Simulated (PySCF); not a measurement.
## Structure from NMR data

An unknown has the formula C$_{7}$H$_{11}$NOSi. Its calculated NMR data are:

$^{1}$H NMR (600 MHz, computed): δ 9.94 (s, 1H), 3.93 (s, 3H), 3.30 (m, 1H), 2.41 (m, 1H), 2.27 (m, 1H), 2.18 (m, 1H), 2.15 (m, 1H), 2.04 (m, 1H), 1.95 (m, 1H).

$^{13}$C{$^{1}$H} NMR (computed): δ 200.8 (CH), 123.0 (C), 51.3 (C), 33.3 (CH), 28.0 (CH2), 25.2 (CH2), 17.2 (CH2).

Theory: GFN2-xTB structure, NMR shieldings at PBE0/pcSseg-1/GIAO, in PySCF (one averaged value for each set of equivalent atoms, one conformer, in vacuum, relativity neglected).

Scale: TMS for $^{1}$H (31.72 ppm), $^{13}$C (186.93 ppm) (reference shieldings calculated alike).

Q: Which of these isomers gave the spectra?
A. N#C[C@@]([SiH3])(C=O)C1CCC1
B. C/N=C/c1ccc([SiH2]C)o1
C. NCc1cccc(O[SiH3])c1
D. C=C(C)[SiH2]O/C(C#N)=C/C

A: A. 

Rings plus π bonds: 4 (1 ring in the answer). 7 carbon signals for 7 carbons: no two carbons are equivalent. Carbon types of the structure: 2 × C, 2 × CH, 3 × CH2, leaving 3 H on heteroatoms. δC 200.8: aldehyde carbonyl carbon; the double bond to the heteroatom, with no lone-pair donor beside it, deshields it most. δC 123.0: nitrile carbon; this is the usual window of a C≡N carbon, which has no attached hydrogen. δC 33.3: sp3 CH in a ring; a saturated carbon with 3 carbon neighbours and no heteroatom attached. δC 28.0, 25.2, 17.2: sp3 CH2 in a ring; aliphatic region, no heteroatom directly attached. δH 9.94: hydrogen on an aldehyde carbonyl carbon; deshielded by the polar, anisotropic C=O bond.

The others: C=C(C)[SiH2]O/C(C#N)=C/C would give 6 signals for carbon-bound and other non-exchanging H, not 9; C/N=C/c1ccc([SiH2]C)o1 would give 6 signals for carbon-bound and other non-exchanging H, not 9; NCc1cccc(O[SiH3])c1 would give 6 signals for carbon-bound and other non-exchanging H, not 9.

Shifts are as computed. Against solution values, carbons near 30 ppm lie about +3 ppm off and those near 130 ppm about +5 ppm. Of 1309 compounds with measured shifts, 239 miss one by over three times the rms of a fit or turn the order of signals round; such compounds aren't used in these exercises. Multiplicities follow the n + 1 count of equivalent neighbours, as no J values were calculated; m marks all less simple cases, F and P coupling included.

Cost: 4 timed runs behind this (PBE0/pcSseg-1 NMR shielding; inputs of 21 atoms) took 52 s to 1.9 min of wall time each, on one thread of Arm Neoverse N1 or Arm Neoverse V1. The hosts were shared with other jobs.
